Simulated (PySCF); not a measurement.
## Two-component Hartree-Fock for Mt(63+) (meitnerium, charge +63)

Start: [Kr] 4d10. Calculated with PySCF 2.14 in an even-tempered Gaussian basis (15 s from 12 bohr⁻², ratio 2.8; 14 p from 15 bohr⁻², ratio 2.8; 9 d from 15 bohr⁻², ratio 2.8; 3 f from 64 bohr⁻², ratio 3): generalised Hartree-Fock with the X2C-1e Hamiltonian and a Gaussian nucleus; one run each with spin-orbit coupling (SO) switched off, then screened by Boettger's factors.

| spinor shell | electrons | ε, spin-free (eV) | ε, screened SO (eV) | weight of nominal j (screened SO) | rms radius, screened SO (bohr) |
| --- | --- | --- | --- | --- | --- |
| 1s1/2 | 2 | -182254.6 | -182002.5 | 1.000 | 0.0114 |
| 2s1/2 | 2 | -39648.6 | -39568.4 | 1.000 | 0.0468 |
| 2p1/2 | 2 | -31379.1 | -38509.4 | 1.000 | 0.0383 |
| 2p3/2 | 4 | -31379.1 | -29247.6 | 1.000 | 0.0504 |
| 3s1/2 | 2 | -13204.8 | -13178.9 | 1.000 | 0.120 |
| 3p1/2 | 2 | -10948.6 | -12691.3 | 1.000 | 0.113 |
| 3p3/2 | 4 | -10948.6 | -10400.8 | 1.000 | 0.135 |
| 3d3/2 | 4 | -9449.6 | -9688.8 | 1.000 | 0.116 |
| 4s1/2 | 2 | -5913.3 | -5904.5 | 1.000 | 0.249 |
| 4p1/2 | 2 | -5107.1 | -5685.8 | 1.000 | 0.244 |
| 4p3/2 | 4 | -5107.1 | -4921.8 | 1.000 | 0.285 |
| 4d3/2 | 4 | -4521.4 | -4601.4 | 1.000 | 0.267 |
| 4d5/2 | 6 | -4521.4 | -4463.9 | 1.000 | 0.277 |

Where does 3d5/2 lie, and what is the 3d spin-orbit splitting (screened SO)?

At -9278.6 eV, 410.13 eV above 3d3/2.

```csv
quantity,spin-free,screened SO
E (hartree),-40432.78336,-40729.37750
M_J,0,0
⟨J²⟩,0.000,0.000
⟨L²⟩,0.000,0.554
⟨S²⟩,0.000,0.554
```

Breit and QED terms are absent; they matter most for the inner s and p1/2 levels.

Densities and radii are taken from the X2C orbitals without a picture-change correction, which distorts them close to the nucleus.

Without spin-orbit coupling the j labels of p, d and f shells carry no meaning; the spin-free column gives the mean over the occupied spinors of each nl shell.
